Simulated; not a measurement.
Basis-set extrapolation for CH8FNSi2, SMILES `C[SiH2]N[SiH2]F` (PBE0-D4/def2-TZVP geometry, frozen core, the Gaussian-basis code of the program). Multiplicity 1, RHF reference.

```csv
,def2-TZVPP,def2-QZVPP
HF,-774.531692,-774.560278
MP2 correlation,-0.887724,-0.957572
CCSD(T) correlation,-0.970221,not run
```

Energies in hartree. Use E(X) = E(∞) + A·exp(−7.88·√X) for Hartree–Fock and E(X) = E(∞) + B·X^(−2.97) for correlation, with X = 3 and 4, and add CCSD(T) minus MP2 of the smaller set to the MP2 limit.

Task: What is the CCSD(T) energy at the basis-set limit?

Result: HF limit: -774.560278 + (-0.028586) × 0.13774 = -774.56422. MP2 limit: -0.957572 + (-0.069848) × 0.74074 = -1.00931. Higher-order term: -0.970221 − (-0.887724) = -0.08250. Total: -775.65603 hartree, 404.6 kJ/mol below CCSD(T)/def2-TZVPP.

Wall-clock times of runs on this molecule (13 atoms): PBE0-D4/def2-TZVPP single point, 3.9 s; CCSD(T)/def2-TZVPP single point, 4.8 min. They ran on 4 threads of Arm Neoverse V1. The hosts were shared with other jobs. The program was a development build.
